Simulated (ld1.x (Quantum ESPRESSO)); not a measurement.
**Pseudopotential generation for astatine (At): TM, PBE, fully relativistic.**

astatine (At), norm-conserving Troullier–Martins (Kleinman–Bylander form), made with ld1.x (Quantum ESPRESSO) 7.5 (PBE, fully relativistic). Core [Xe] 4f14 5d10, reference 6s2 6p5. Waves: 6s (bound): rc 1.55 bohr; 6p (bound): rc 2.35 bohr. Local part: the p channel. Core correction: none.

Open shells are filled in proportion to 2j + 1 (rel_dist='average').

All-electron outer shells of the reference configuration (PBE, scalar-relativistic, ld1.x):

```
shell  level (eV)  outermost node (bohr)  outermost maximum (bohr)
   5p     -116.83                   0.46                      0.82
   5d      -39.62                   0.49                      0.97
   6s      -19.37                   0.93                      1.70
   6p       -6.67                   1.07                      2.19
```

What the tests gave:

```
Cutoffs needed           : 50 Ry and 100 Ry (the cutoffs (Ry, on a coarse ladder) from which the occupation-weighted sum of valence levels, in a spherical-Bessel basis at the reference potential, stays within 10 and 1 mRy of its value at 400 Ry)
Ghost test               : no extra level below or beside the all-electron valence levels (s, p1/2, p3/2, d, f tested) (spherical-Bessel basis up to 400 Ry, 20 bohr box)
Largest excitation error : +454 meV (all-electron minus pseudo) for 6s2 6p2, out of 7 test configurations
```

The potential misses its own reference levels by up to 2.1 eV, so it is not fit for use.

Generation and tests took about 1.5 s on one core of a shared server CPU.
